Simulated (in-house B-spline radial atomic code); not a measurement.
Radial electron density of neutral lawrencium, [Rn] 5f14 7s2 7p1. Level of theory: scalar-relativistic (X2C) CAM-B3LYP, spin-polarised, spherical fractional occupations, Fermi nucleus of rms radius 5.94651 fm; calculated with a radial B-spline atomic code at the basis-set limit.

Caution: exact exchange at fractional occupations of open shells leaves self-interaction of up to several eV.

One-electron X2C: radii and densities carry no picture-change correction, so inner-shell <1/r> comes out high (for 1s by about 2 % at Z = 33, 5 % at 54, 10 % at 75, 30 % at 118) and <r> low.

Columns: r (bohr), 4πr²n(r) (electrons per bohr), bar.

```
0.000194    13.42 ###
0.000248    17.79 ####
0.000317    23.25 #####
0.000405    30.04 ######
0.000517     38.4 ########
0.000661    48.68 ##########
0.000844       61 #############
 0.00108    75.66 ################
 0.00138    92.37 ###################
 0.00176    110.6 #######################
 0.00225    129.7 ###########################
 0.00287    147.7 ###############################
 0.00367    162.6 ##################################
 0.00469    171.4 ####################################
 0.00599    171.5 ####################################
 0.00765    162.6 ##################################
 0.00977    147.8 ###############################
  0.0125    135.2 ############################
  0.0159    135.7 ############################
  0.0204    156.3 #################################
   0.026    188.5 ########################################
  0.0333    209.9 ############################################
  0.0425    199.3 ##########################################
  0.0543    170.8 ####################################
  0.0693    167.8 ###################################
  0.0886    197.4 #########################################
   0.113      200 ##########################################
   0.145    153.4 ################################
   0.185    135.1 ############################
   0.236    155.2 #################################
   0.301    129.8 ###########################
   0.385    73.57 ###############
   0.492    56.92 ############
   0.628    55.63 ############
   0.803    40.87 #########
    1.03    25.67 #####
    1.31    15.54 ###
    1.67    7.752 ##
    2.14    3.117 #
    2.73    1.454 
    3.49   0.9096 
    4.46   0.5455 
    5.69   0.2705 
    7.27   0.1121 
    9.29  0.03746 
    11.9 0.008689 
    15.2 0.001236 
    19.4 9.228e-05
```

On this grid the curve has 4 maxima, near 0.00599, 0.0333, 0.113, 0.236 bohr.

The 7p up radial function P(r) = rR(r), positive near the nucleus:

```json
{"r (bohr)": "0.000517", "P": "0.0005477"}
{"r (bohr)": "0.000844", "P": "0.001025"}
{"r (bohr)": "0.00138", "P": "0.00195"}
{"r (bohr)": "0.00225", "P": "0.00374"}
{"r (bohr)": "0.00367", "P": "0.007176"}
{"r (bohr)": "0.00599", "P": "0.01347"}
{"r (bohr)": "0.00977", "P": "0.02374"}
{"r (bohr)": "0.0159", "P": "0.03656"}
{"r (bohr)": "0.026", "P": "0.04215"}
{"r (bohr)": "0.0425", "P": "0.01832"}
{"r (bohr)": "0.0693", "P": "-0.03788"}
{"r (bohr)": "0.113", "P": "-0.04403"}
{"r (bohr)": "0.185", "P": "0.05716"}
{"r (bohr)": "0.301", "P": "0.02639"}
{"r (bohr)": "0.492", "P": "-0.1108"}
{"r (bohr)": "0.803", "P": "0.07008"}
{"r (bohr)": "1.31", "P": "0.174"}
{"r (bohr)": "2.14", "P": "-0.1144"}
{"r (bohr)": "3.49", "P": "-0.4236"}
{"r (bohr)": "5.69", "P": "-0.4159"}
{"r (bohr)": "9.29", "P": "-0.1899"}
{"r (bohr)": "15.2", "P": "-0.03515"}
```

The run behind this took 2.8 s of wall time on one thread (processor not recorded).
